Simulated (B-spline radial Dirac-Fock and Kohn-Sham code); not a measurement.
**Diagram lines of Cf⁵⁹⁺**

System: Cf⁵⁹⁺, [Kr] 4d3.

These are calculated numbers from a radial B-spline solver; the model is ΔSCF Dirac-Fock with Breit, self-energy and vacuum polarisation, finite nucleus, configuration average. A line energy is the difference of two single-hole energies; the list is a selection of electric-dipole transitions between resolved j subshells. Electron correlation is not included.

```tsv
line	energy (keV)	wavelength (Å)
Kβ2' (K-N3)	134.277	0.092334
Kβ2'' (K-N2)	133.856	0.092625
Kβ1 (K-M3)	129.979	0.095388
Kβ3 (K-M2)	128.710	0.096328
Kα1 (K-L3)	115.046	0.10777
Kα2 (K-L2)	109.836	0.11288
Lγ3 (L1-N3)	25.347	0.48915
Lγ2 (L1-N2)	24.926	0.49742
Lγ5 (L2-N1)	23.829	0.52030
Lβ3 (L1-M3)	21.049	0.58903
Lβ1 (L2-M4)	20.748	0.59758
Lβ4 (L1-M2)	19.780	0.62683
Lβ6 (L3-N1)	18.620	0.66587
Lη (L2-M1)	18.473	0.67117
Lα1 (L3-M5)	15.785	0.78546
Lα2 (L3-M4)	15.538	0.79793
Lℓ (L3-M1)	13.263	0.93479
M1-N3	5.9682	2.0774
M1-N2	5.5470	2.2351
M2-N1	4.9555	2.5019
```
